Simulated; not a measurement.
Task: Np IV, 90 electrons, occupied as [Rn] 5f4. All-electron calculation, Dirac Kohn-Sham, PBE, spin-unpolarised, spherical densities, point nucleus; open shells are shared between the two j in proportion to 2j + 1. Program: a radial shooting solver on a logarithmic mesh with Libxc functionals. Some entries of the table are withheld. Estimate them.

orbital,occ.,eigenvalue (eV),<1/r> (bohr^-1)
1s1/2,2,-118962.1,125.5
2s1/2,2,-22326.91,31.79
2p1/2,2,-21530.42,31.66
2p3/2,4,-17488.25,23.07
3s1/2,2,-5673.564,11.54
3p1/2,2,-5312.982,11.43
3p3/2,4,-4378.869,9.158
3d3/2,4,(1),9.062
3d5/2,6,(2),8.610
4s1/2,2,-1472.916,4.945
4p1/2,2,-1310.197,4.829
4p3/2,4,-1065.333,4.049
4d3/2,4,-807.8002,3.870
4d5/2,6,-762.9500,3.711
4f5/2,6,-424.3647,3.449
4f7/2,8,-412.5671,3.389
5s1/2,2,-347.3054,2.200
5p1/2,2,-283.7252,2.086
5p3/2,4,-225.0239,1.796
5d3/2,4,-132.2515,1.575
5d5/2,6,-123.5233,1.515
6s1/2,2,(3),0.9305
6p1/2,2,-54.0107,(4)
6p3/2,4,-44.1284,(5)
5f5/2,1.71429,(6),0.9927
5f7/2,2.28571,(7),0.9682

Result: 
(1) 3d3/2 eigenvalue (eV): -3813.179
(2) 3d5/2 eigenvalue (eV): -3624.939
(3) 6s1/2 eigenvalue (eV): -72.6088
(4) 6p1/2 <1/r> (bohr^-1): 0.8276
(5) 6p3/2 <1/r> (bohr^-1): 0.7118
(6) 5f5/2 eigenvalue (eV): -27.4235
(7) 5f7/2 eigenvalue (eV): -26.4204

Run time: the calculation behind this took 0.28 s on one thread (processor not recorded).
